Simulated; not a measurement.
The gradient vanishes at this geometry of [SH3]+.

```xyz
4

S      0.0000     0.0000     0.0000
H      1.3347     0.0000     0.0000
H     -0.6673     1.1559     0.0000
H     -0.6673    -1.1559     0.0000
```
Charge +1, spin multiplicity 1.

**Question.** A frequency calculation with frozen-core MP2/def2-TZVP, restricted follows. What does it show?

**Answer.** First-order saddle, 1109i cm⁻¹. Harmonic wavenumbers (cm⁻¹): 1109i, 1107, 1107, 2718, 2811, 2811. The lowest imaginary mode moves mainly H2, H3, H4. Stepping along it and relaxing lowers the energy by 128.8 kJ/mol: the bonds are kept, in a shape that is pyramidal, angles summing to 284° (that point against this one: sorted bond angles differing by up to 25°), and the point group is then C3v (minimum).
